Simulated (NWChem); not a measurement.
Isomers of C2H5FOSi, each optimised at PBE0/def2-SVP with NWChem, gas phase unless a solvent is named. Flexible species stand in one conformer each, which need not be the lowest. 

A: F[C@@H]1CO[SiH2]1
B: F[SiH]1COC1
C: [Si@H]1(OCC1)F
D: C(/F)=C\O[SiH3]

Task: Rank them by dipole (D), PBE0/def2-SVP, lowest first.

Result: B (0.37), A (1.31), D (1.65), C (2.44)
